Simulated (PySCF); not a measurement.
Mo(C2H4)(CO)5, C₇H₄MoO₅ (singlet state).
SMILES: `[O+]#[C-]->[Mo]1(<-[C-]#[O+])(<-[C-]#[O+])(<-[C-]#[O+])(<-[C-]#[O+])<-[CH2]=[CH2]->1`

The closed-shell ground state was solved at several levels (PySCF, density fitting, gas phase). Geometry: PBE0-D3(BJ)/def2-SVP; no solvent, vibrations or thermal averaging. Atoms past krypton carry effective core potentials; spin–orbit coupling is left out.

```json
{"level": "PBE0/pcSseg-1 (def2-TZVP on Mo)", "basis functions": "264", "HOMO (eV)": "-6.76", "LUMO (eV)": "-1.65", "gap (eV)": "5.11", "dipole (D)": "2.74"}
{"level": "CAM-B3LYP/def2-SVPD", "basis functions": "321", "HOMO (eV)": "-7.80", "LUMO (eV)": "-0.66", "gap (eV)": "7.14", "dipole (D)": "2.75"}
```

What might wB97X-D/pcSseg-1 (def2-TZVP on Mo) (264 basis functions) give for the same quantities?

HOMO -8.33 eV, LUMO 0.04 eV, gap 8.37 eV, dipole 2.78 D.

Over all these levels, which gives the widest orbital gap and which the narrowest?

wB97X-D/pcSseg-1 (def2-TZVP on Mo) (range-separated hybrid) has the widest, 8.37 eV, and PBE0/pcSseg-1 (def2-TZVP on Mo) (global hybrid, 25 % exact exchange) the narrowest, 5.11 eV. The two share the basis. From the narrowest to the widest the HOMO moves by -1.57 eV and the LUMO by +1.69 eV.

How far do the dipole and the HOMO energy spread over the levels?

The dipole runs from 2.74 to 2.78 D (mean 2.76 D) and the HOMO from -8.33 to -6.76 eV.

Wall-clock times with 17 atoms in the input: PBE0/pcSseg-1 Mo:def2-TZVP NMR shielding, 3.6 min; wB97X-D/pcSseg-1 Mo:def2-TZVP NMR shielding, 3.6 min; TDDFT CAM-B3LYP/def2-SVPD, 7 min. They ran on one thread of AMD EPYC. The times give a sense of scale, and aren't a controlled comparison. The hosts were shared with other jobs.
